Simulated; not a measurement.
Reactions of `C[N](C)[Mg][F]`.

Program: an electronic-structure code. Geometries: PBE0-D4/def2-TZVP. ΔE: electronic, gas phase. CCSD(T)/CBS is the MP2 limit (def2-TZVPP, def2-QZVPP) plus CCSD(T) − MP2 in def2-TZVPP, frozen cores. This one scheme is used for every species. Functionals use def2-TZVPP. Elements past krypton have def2 core potentials. For Br, Cd, Mg, Mo outer-core shells are correlated without core-valence functions, which leaves a few kJ/mol of doubt a bond. Scalar relativity is left out up to krypton. Each species was taken in one conformer, which may not be the lowest.

```
                                                                                             reaction  ωB97M-V (eV)  MP2/CBS(def2) (eV)  B2PLYP (eV)  PBE0-D4 (eV)  CCSD(T)/CBS(def2) (eV)
          `C[N](C)[Mg][F]` + `[OH][Al]([OH])[O][SiH3]` → `C[N](C)[Mg][OH]` + `[OH][Al]([F])[O][SiH3]`          0.18                0.14         0.17          0.19                    0.14
                                            `C[N](C)[Mg][F]` + `F[Si]F` → `[F][Mg][F]` + `CN(C)[Si]F`         -0.71               -0.80        -0.73         -0.79                   -0.75
                                        `C[N](C)[Mg][F]` + `N=C(N)N` → `C[N](C)[Mg][NH2]` + `N=C(N)F`          1.39                1.54         1.42          1.41                    1.47
                            `C[N](C)[Mg][F]` + `CC([SiH3])CCl` → `[CH3][Mg][N](C)C` + `FC([SiH3])CCl`          2.50                2.77         2.53          2.50                    2.59
                                               `C[N](C)[Mg][F]` + `FCBr` → `C[N](C)[MgH]` + `FC(F)Br`          2.28                2.62         2.41          2.25                    2.47
`C[N](C)[Mg][F]` + `C[N]=[Mo](=[O])([OH])[N](C)C` → `C[N](C)[Mg][N](C)C` + `C[N]=[Mo](=[O])([OH])[F]`          0.83                1.08         0.88          0.87                    0.96
                                                     `C[N](C)[Mg][F]` + `BF` → `[F][MgH]` + `CN(C)BF`         -1.25               -1.06        -1.15         -1.26                   -1.12
                              `C[N](C)[Mg][F]` + `[CH3][Cd][SH]` → `[CH3][Mg][F]` + `C[N](C)[Cd][SH]`          0.59                0.64         0.61          0.59                    0.60
                                              `C[N](C)[Mg][F]` + NH₃ → `[NH2][Mg][F]` + dimethylamine         -0.17               -0.11        -0.16         -0.14                   -0.12
                                     `C[N](C)[Mg][F]` + `CC(O)(F)S` → `C[N](C)[Mg][SH]` + `CC(O)(F)F`          0.09                0.29         0.14          0.06                    0.18
```

Largest T1 diagnostic: 0.022, for `C[N]=[Mo](=[O])([OH])[F]`.

Wall times of runs on species here (3 to 19 atoms): PBE0-D4/def2-TZVPP single point (31 runs), 0.3 to 13 s each on 2 to 8 threads, plus one NVIDIA H100 GPU for 3 of the runs; wB97M-V/def2-TZVPP single point (31 runs), 1.1 to 42 s each on 2 to 8 threads, plus one NVIDIA H100 GPU for 3 of the runs; MP2/def2-QZVPP single point (24 runs), 4.9 to 98 s each on 2 to 8 threads, plus one NVIDIA H100 GPU for 3 of the runs; PBE0-D4/def2-TZVP vibrational analysis (24 runs), 2.1 s to 11 min each on 2 to 8 threads. They ran on various AMD EPYC, Arm Neoverse and Intel Xeon processors (where recorded). Some hosts and some GPUs were shared with other jobs. The program was a development build.
